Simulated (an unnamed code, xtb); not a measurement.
One start relaxed at several levels (xtb for GFN2-xTB, else the unnamed code in def2-TZVP with def2 ECPs; correlated levels with the program's default frozen cores; the unnamed code runs restricted): SnH4, start shape: square pyramidal with the centre at the apex.

```xyz
5

Sn     0.1793     0.3800     0.4000
H     -0.1269     1.0489    -1.1500
H     -1.5213     0.1729     0.3073
H      0.0373    -1.2389     0.9500
H      1.4317    -0.3629    -0.5072
```
Charge 0, spin multiplicity 1.

The start has about C4v symmetry, which a relaxation tends to keep; saddle points are then followed down their imaginary modes, and whether a run stops on one can hang on numerical noise. Bonds are judged by distance (1.2 times the sum of covalent radii, 1.32 for bridging hydrogen, 1.5 where pieces are held stiffly; atoms across a flat four-ring of two O, N, S or halogen bridges, and doubly bridged s-block atoms, are not joined).

```
level                 first stationary point  lowering from it (kcal/mol)                                                    final structure  point group  Sn–H bonds (Å)  lowest mode (cm⁻¹)  rough cost (core-s, shared machine)
--------  ----------------------------------  ---------------------------  -----------------------------------------------------------------  -----------  --------------  ------------------  -----------------------------------
GFN2-xTB  saddle of order 2, 801i, 801i cm⁻¹                         40.5  complex of H2Sn + H2 (closest contact H···H 2.6 Å), [H][H].[SnH2]           Cs           1.825                 167                                    -
HF                                   minimum                          0.0                                            same bonds, tetrahedral           Td           1.705                 758                                   20
MP2                                  minimum                          0.0                                            same bonds, tetrahedral           Td           1.685                 709                                   40
CCSD(T)                              minimum                          0.0                                            same bonds, tetrahedral           Td           1.697                 692                                  700
```

CCSD(T): Frozen orbitals beyond the core potentials: 4.
